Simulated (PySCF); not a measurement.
How methods differ on the ionisation energy of Md⁶⁸⁺

Md⁶⁸⁺ [Ar] 3d10 4s2 4p3 [4p1/2^2 4p3/2^1, M_J = 3/2] → Md⁶⁹⁺ [Ar] 3d10 4s2 4p2 [4p1/2^2, M_J = 0], as a difference of total energies. All numbers are calculated (PySCF 2.14, the two-component X2C-1e Hamiltonian, in an uncontracted even-tempered set (15 s from 14 bohr⁻², ratio 2.8; 14 p from 18 bohr⁻², ratio 2.8; 8 d from 31 bohr⁻², ratio 2.8; 4 f from 73 bohr⁻², ratio 3)). Correlated levels: [Ne] frozen; the 66 highest virtual spinors dropped. "Screened" scales the spin-orbit matrix elements by Boettger's factors to mimic the two-electron term; Breit and QED terms are absent.

| method | ionisation energy (eV) |
| --- | --- |
| GHF (spin-free) | 5113.5 |
| GMP2 (spin-free) | 5114.4 |
| GHF (screened spin-orbit) | 4966.4 |
| GMP2 (screened spin-orbit) | 4967.3 |

Breit and QED terms and the two-electron picture change are absent.

The spin-free rows relax to the high-spin LS determinant and lack the spin-orbit shift.

The labels give the starting determinants; with spin-orbit coupling the two ends relaxed to ⟨J²⟩ = 3.75, ⟨L²⟩ = 2.82, ⟨S²⟩ = 1.64 and ⟨J²⟩ = 0.00, ⟨L²⟩ = 1.50, ⟨S²⟩ = 1.50.

For comparison: 4970 ± 50 eV (theoretical estimate listed by NIST; NIST Atomic Spectra Database, ionization energies).
